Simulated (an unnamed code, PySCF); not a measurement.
Energy difference R1 → P1, each structure at its B3LYP-D3(BJ)/def2-TZVP stationary point, reached from a drawn start; harmonic modes at that level show minima.
R1, FH7OSi2 (SMILES F.[SiH3]O[SiH3]) (charge 0, multiplicity 1):
| atom | x (Å) | y (Å) | z (Å) |
|---|---|---|---|
| Si | 1.5385 | 0.0772 | 0.4753 |
| O | -0.0064 | -0.0995 | -0.1187 |
| Si | -1.5033 | 0.5148 | 0.2723 |
| H | 2.4122 | -0.7964 | -0.3274 |
| H | 1.9483 | 1.4928 | 0.3504 |
| H | 1.5584 | -0.3199 | 1.9001 |
| H | -1.8271 | 0.1505 | 1.6689 |
| H | -2.4722 | -0.0793 | -0.6655 |
| H | -1.4739 | 1.9876 | 0.1392 |
| H | -0.0702 | -1.1738 | -1.4776 |
| F | -0.1041 | -1.7538 | -2.2169 |
P1, FH7OSi2 (SMILES F[SiH3].O[SiH3]) (charge 0, multiplicity 1, Z-matrix in Å and degrees):
```
O
H 1 0.9605
Si 1 1.6613 2 118.77
H 3 1.4742 1 105.26 2 -178.57
H 3 1.4816 4 110.38 1 120.03
H 3 1.4819 4 110.56 5 120.29
Si 1 2.8184 2 111.52 3 143.34
F 7 1.6148 2 163.30 1 179.67
H 7 1.4729 8 106.74 2 -128.83
H 7 1.4757 9 112.68 8 -116.26
H 7 1.4758 9 112.27 10 -127.65
```

P less R. No zero-point or thermal terms. One arrangement of each flexible species, with no search for the lowest. No counterpoise correction.

Run with the unnamed code (Gaussian basis) for Hartree–Fock, density functionals and correlated methods; PySCF for M06-2X. All values are computed, each at the level named.

Problem. One of these levels gives -4.87 kcal/mol for the reaction energy. Which one is it?
(A) HF/aug-cc-pV(D+d)Z
(B) M06-2X/def2-TZVPPD
(C) HF/aug-cc-pV(Q+d)Z
(D) PBE/def2-TZVPPD

Solution. C, HF/aug-cc-pV(Q+d)Z. The others give -5.93 (HF/aug-cc-pV(D+d)Z), -3.23 (PBE/def2-TZVPPD), -3.62 (M06-2X/def2-TZVPPD)

The unnamed code is a first-principles code.
